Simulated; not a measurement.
Species: Po I. Configuration: [Hg] 6p2 7p2 (not the ground configuration). All-electron calculation, scalar-relativistic Kohn-Sham, r2SCAN, spin-polarised, spherical densities, finite nucleus; open shells are filled with parallel spins first (spin-orbit coupling, left out, can overturn this in heavy ions); meta-GGA in the generalised Kohn-Sham scheme; Fermi nuclear charge, rms radius 5.5628 fm. Program: a radial shooting solver on a logarithmic mesh with Libxc functionals. Some entries of the table are withheld. Estimate them.

| orbital | occ. | eigenvalue (Ry) | <r> (bohr) | <r^2> (bohr^2) |
|---|---|---|---|---|
| 1s up | 1 | -6859.846 | 0.01554 | 0.0003357 |
| 1s down | 1 | -6859.841 | 0.01554 | 0.0003357 |
| 2s up | 1 | -1241.017 | 0.06538 | 0.005074 |
| 2s down | 1 | -1241.017 | 0.06538 | 0.005074 |
| 2p up | 3 | -1058.811 | 0.05968 | 0.004360 |
| 2p down | 3 | -1058.808 | 0.05968 | 0.004360 |
| 3s up | 1 | -302.6558 | 0.1686 | 0.03253 |
| 3s down | 1 | -302.6543 | 0.1686 | 0.03253 |
| 3p up | 3 | -250.5670 | 0.1710 | 0.03392 |
| 3p down | 3 | -250.5649 | 0.1710 | 0.03392 |
| 3d up | 5 | -198.8713 | 0.1552 | 0.02816 |
| 3d down | 5 | -198.8692 | 0.1552 | 0.02816 |
| 4s up | 1 | -71.48134 | 0.3700 | 0.1544 |
| 4s down | 1 | -71.47713 | 0.3700 | 0.1544 |
| 4p up | 3 | -54.34740 | 0.3950 | 0.1772 |
| 4p down | 3 | -54.34314 | 0.3950 | 0.1772 |
| 4d up | 5 | -34.89184 | 0.4141 | 0.1977 |
| 4d down | 5 | -34.88691 | 0.4141 | 0.1977 |
| 4f up | 7 | -13.57509 | 0.4291 | 0.2192 |
| 5s up | 1 | -13.57317 | 0.8118 | 0.7375 |
| 4f down | 7 | -13.56936 | 0.4290 | 0.2191 |
| 5s down | 1 | -13.55999 | 0.8122 | 0.7384 |
| 5p up | 3 | -8.70087 | 0.9220 | 0.9572 |
| 5p down | 3 | -8.69267 | 0.9220 | 0.9567 |
| 5d up | 5 | -3.21362 | 1.173 | 1.587 |
| 5d down | 5 | -3.19236 | 1.163 | 1.553 |
| 6s up | 1 | -1.96432 | 1.996 | 4.461 |
| 6s down | 1 | -1.80406 | 1.960 | 4.313 |
| 6p up | 2 | -1.00847 | 2.488 | 6.985 |
| 6p down | 0 | -0.81023 | 2.460 | 6.830 |
| 7s up | 0 | -0.28901 | 5.586 | 34.77 |
| 6d up | 0 | -0.16643 | 5.110 | 30.65 |
| 7p up | 2 | -0.15624 | (1) | 54.41 |

Answer. 
(1) 7p up <r> (bohr): 7.013

Time and hardware: the run behind this needed 0.42 s on one thread (processor not recorded).
